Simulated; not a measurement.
`CC(F)(F)[SiH3]` → `C[Si](C)(F)F`  (isomerisation)

Program: an electronic-structure code. Geometries: PBE0-D4/def2-TZVP. ΔE: electronic, gas phase. CBS: MP2 limit from def2 TZ/QZ plus the TZ coupled-cluster correction, frozen cores. DFT in def2-TZVPP. B3LYP here is the variant with VWN-RPA as its local correlation; programs differ in this. HSE06 is defined as in plane-wave codes.

```tsv
level	ΔE (eV)	difference from CCSD(T)/CBS
LDA (SPW92)	-4.80	0.45
PBE-D4	-4.84	0.41
revPBE-D4	-4.82	0.43
BLYP-D4	-4.92	0.33
r2SCAN-D4	-5.12	0.13
B97M-V	-5.22	0.03
PBE0-D4	-5.01	0.24
B3LYP-D4	-5.06	0.19
r2SCANh-D4	-5.16	0.09
HSE06-D4	-5.01	0.24
BHLYP-D4	-5.21	0.04
CAM-B3LYP-D4	-5.08	0.17
ωB97X-V	-4.98	0.27
B2PLYP	-5.18	0.07
PBE-QIDH	-5.22	0.03
PBE	-4.84	0.41
revPBE	-4.83	0.42
BLYP	-4.91	0.34
r2SCAN	-5.12	0.13
PBE0	-5.01	0.24
B3LYP	-5.05	0.20
r2SCANh	-5.16	0.09
r2SCAN0	-5.22	0.03
HSE06	-5.00	0.25
BHLYP	-5.20	0.05
CAM-B3LYP	-5.08	0.17
RPA@PBE/def2-TZVPP	-4.92	0.33
HF/def2-SVP	-4.64	0.61
MP2/def2-SVP	-4.76	0.49
CCSD/def2-SVP	-4.55	0.70
CCSD(T)/def2-SVP	-4.49	0.76
HF/def2-TZVPP	-5.19	0.06
SCS-MP2/def2-TZVPP	-5.25	0.00
CCSD/def2-TZVPP	-5.20	0.05
CCSD(T)/def2-TZVPP	-5.16	0.09
MP2/def2-QZVPP	-5.45	-0.20
SCS-MP2/def2-QZVPP	-5.33	-0.08
HF/CBS(def2)	-5.24	0.01
MP2/CBS(def2)	-5.48	-0.23
CCSD/CBS(def2)	-5.29	-0.04
CCSD(T)/CBS	-5.25	0
```

Largest T1 diagnostic among the species: 0.012.

From r2SCAN to r2SCAN0 (25 % exact exchange), in def2-TZVPP and without D4, ΔE moves by −0.09 eV. Leaving LDA and LC-ωPBE aside and taking each functional with its dispersion term where it has one, the values spread over 0.40 eV, from B97M-V to revPBE-D4. LDA lies +0.04 eV from PBE without D4. At CCSD(T), def2-SVP lies +0.76 eV from the extrapolated value and def2-TZVPP +0.09 eV.

CCSD(T)/CBS has its own doubt, a few kJ/mol and more with outer-core shells, so smaller differences from it don't rank the levels.

Wall-clock times of runs on species here (11 atoms): BLYP-D4/def2-TZVPP single point (2 runs), 1.6 to 2.2 s each; PBE-D4/def2-TZVPP single point (2 runs), 2.3 to 2.5 s each; CAM-B3LYP-D4/def2-TZVPP single point (2 runs), 2.9 to 3.3 s each; CCSD(T)/def2-SVP single point (2 runs), 4.8 to 5.5 s each; MP2/def2-QZVPP single point (2 runs), 18 to 22 s each; CCSD(T)/def2-TZVPP single point (2 runs), 2.7 to 3 min each. They ran on 4 threads of Arm Neoverse V1 or Arm Neoverse V2. The hosts were shared with other jobs. The program was a development build.
